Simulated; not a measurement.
Species: W@Si12, charge 0, multiplicity 1, gas phase. Level: PBE-D3(BJ)/def2-TZVP // r2SCAN-D4/def2-SVP. The multiplicity was assumed; other spin states weren't computed. def2 core potentials replace the inner electrons of W. The geometry has D6h symmetry (within 0.05 Å) and had no frequency check at the DFT level, so a distortion to lower symmetry isn't ruled out. 1 Ha = 27.2114 eV.

```tsv
state (all at the geometry of the parent)	total energy (Ha)
parent, N electrons	-3539.67444
N − 1 electrons	-3539.40018
N + 1 electrons	-3539.76653
```

Question: Work out the vertical ionisation energy, the vertical electron affinity, and from them the chemical potential μ = −(IE + EA)/2, the hardness η = IE − EA and the electrophilicity μ²/(2η).

Answer: IE = E(N − 1) − E(N) = 0.27426 Ha = 7.46 eV. EA = E(N) − E(N + 1) = 0.09209 Ha = 2.51 eV. Both are measured against an electron at rest far away. Fundamental gap IE − EA = 4.95 eV. The basis has no diffuse functions, which puts the anion too high, so the affinity is too small and the gap too large. μ = −(7.46 + 2.51)/2 = -4.98 eV. η = 4.95 eV. μ²/(2η) = 2.51 eV.
